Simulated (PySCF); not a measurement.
Species: C7H4ClN.
SMILES with atom numbers: `[N:1]#[C:2][c:3]1[cH:4][cH:5][cH:6][cH:7][c:8]1[Cl:9]` (hydrogens: H10 on C4; H11 on C5; H12 on C6; H13 on C7)

Method: PySCF, PBE0/def2-SV(P) geometry optimisation, gas phase.

Q: What internal coordinates does the optimisation give?

A: 
```csv
bond,length (Å),order
N1≡C2,1.159,triple
C2–C3,1.431,single
C3–C4,1.404,aromatic
C4–C5,1.390,aromatic
C5–C6,1.396,aromatic
C6–C7,1.393,aromatic
C7–C8,1.393,aromatic
C8–Cl9,1.722,single
C3–C8,1.407,aromatic
C4–H10,1.093,single
C5–H11,1.093,single
C6–H12,1.094,single
C7–H13,1.092,single
```

Orders are formal, as drawn. A selection of angles:
```csv
angle,degrees
N1–C2–C3,178.0
C2–C3–C4,119.7
C2–C3–C8,121.1
C4–C3–C8,119.1
C3–C4–C5,120.5
C3–C4–H10,118.7
C5–C4–H10,120.7
C4–C5–C6,119.8
C4–C5–H11,119.9
C6–C5–H11,120.4
C5–C6–C7,120.5
C5–C6–H12,120.1
C7–C6–H12,119.4
C6–C7–C8,119.8
C6–C7–H13,121.1
C8–C7–H13,119.1
C7–C8–Cl9,119.7
C3–C8–C7,120.3
C3–C8–Cl9,120.1
```

The 9 heavy atoms lie in one plane (0.001 Å rms). The C–C distances run from 1.390 Å (C4–C5, aromatic) to 1.431 Å (C2–C3, drawn single), a spread of 0.041 Å. The 6-membered ring C3–C4–C5–C6–C7–C8 has internal angles of 119.1° to 120.5° (sum 720°, against 720° for a flat polygon); it is planar, 0.00 Å rms from its mean plane, widest ring torsion 0°.

Point group: Cs (tolerance 0.08 Å). No PBE0/def2-SV(P) frequencies stand behind this structure, so it isn't proved a minimum.

Time and hardware: the PBE0/def2-SV(P) geometry optimisation behind this (13 atoms in its input) needed 31 s of wall time on one thread of Intel Xeon Platinum 8581C, with a peak memory of 0.63 GiB. The host was shared with other jobs.
